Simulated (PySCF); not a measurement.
H₄BN, triplet, at a GFN2-xTB geometry (a higher spin typed on purpose: for a closed-shell molecule this is an excited state); HF/aug-cc-pVDZ run with PySCF.

Starting point, a job that works:

Input for PySCF:
```python
from pyscf import gto, scf

mol = gto.Mole()
mol.atom = '''
    B    -0.78805315    0.15292982   -0.22510804
    N     0.62170720   -0.04098803    0.05505530
    H    -1.38855047   -0.89304437   -0.30414008
    H    -1.37559735    0.65664534    0.70331406
    H     1.37443024    0.32028859   -0.51034690
    H     0.97803298   -0.56162246    0.85132607
'''
mol.basis = 'aug-cc-pvdz'
mol.spin = 2
mol.verbose = 4
mol.build()

mf = scf.UHF(mol)
mf.kernel()
```

It converges to -81.35305 Eh.

Edit:
```diff
 mf = scf.UHF(mol)
+mf.max_cycle = 4
 mf.kernel()
```

Q: What does the program do after this edit?

A: max_cycle is too small for the SCF. The run doesn't converge: `SCF not converged.`.

Edit:
```diff
-    H     0.97803298   -0.56162246    0.85132607
 '''
```

Q: What happens when this is run?

A: The line of atom 6 (H) was lost. The program stops before any SCF cycle: `RuntimeError: Electron number 15 and spin 2 are not consistent`.

Edit:
```diff
 mol.basis = 'aug-cc-pvdz'
-mol.spin = 2
+mol.spin = 3
 mol.build()
```

Q: Predict the outcome of the edited job.

A: spin was given the multiplicity 2S+1, but PySCF reads 2S. The program stops before any SCF cycle: `RuntimeError: Electron number 16 and spin 3 are not consistent`.
